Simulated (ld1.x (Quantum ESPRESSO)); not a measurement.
**How hard is this U TM potential?**

* Element: U (Z = 92)
* Generator: ld1.x (Quantum ESPRESSO) 7.5
* Type: norm-conserving Troullier–Martins (Kleinman–Bylander form)
* Functional: PBEsol
* Relativity: scalar-relativistic
* Frozen core: [Xe] 4f14 5d10
* Valence charge: 14
* Reference configuration: 5f3 6s2 6p6 6d1 7s1 7p0 (charge +1)
* Partial waves: 6p (bound): rc 2.25 bohr; 6d (bound): rc 2.70 bohr; 5f (bound): rc 1.60 bohr; 6s (bound): rc 1.80 bohr
* Local potential: the s channel
* Core correction: none

Occupied shells without a wave of their own: 7s. They enter only through the test configuration that unscreens the potential.

The pseudo-atom Hamiltonian at the reference potential is diagonalised in spherical Bessel functions j_l(qr) that vanish at 20 bohr, with q² up to the cutoff. All-electron valence levels (Ry): 6p -2.1569, 7p -0.3897, 6d -0.5811, 5f -0.6920, 6s -3.9697, 7s -0.6853.

**Question.** How do the lowest levels (Ry) of each channel move with the cutoff, and are there ghosts?

**Answer.**

```csv
cutoff (Ry),p #1,p #2,p #3,d #1,d #2,f #1,s #1,s #2,s #3,Σ f·Δε (mRy)
8,-2.1145,-0.3873,-0.1261,-0.5772,-0.1459,-0.0876,-3.5604,-0.6287,-0.1938,2961.8
18,-2.1491,-0.3913,-0.1273,-0.5809,-0.1466,-0.0946,-3.9316,-0.6931,-0.2089,1922.9
35,-2.1562,-0.3928,-0.1277,-0.5810,-0.1467,-0.1499,-3.9533,-0.6979,-0.2101,1666.2
55,-2.1568,-0.3928,-0.1277,-0.5810,-0.1467,-0.4903,-3.9682,-0.7005,-0.2107,608.6
90,-2.1569,-0.3928,-0.1277,-0.5810,-0.1467,-0.6881,-3.9696,-0.7007,-0.2108,11.9
140,-2.1569,-0.3928,-0.1277,-0.5810,-0.1467,-0.6919,-3.9697,-0.7007,-0.2108,0.2
400,-2.1569,-0.3928,-0.1277,-0.5810,-0.1467,-0.6920,-3.9697,-0.7007,-0.2108,0.0
```

Result: no extra level below or beside the all-electron valence levels (p, d, f, s tested); 10 mRy is reached at 100 Ry and 1 mRy at 110 Ry.

1 of 7 tests not solved or not reliable.

Time and hardware: the calculation behind this needed 5.7 s on one thread (processor not recorded).
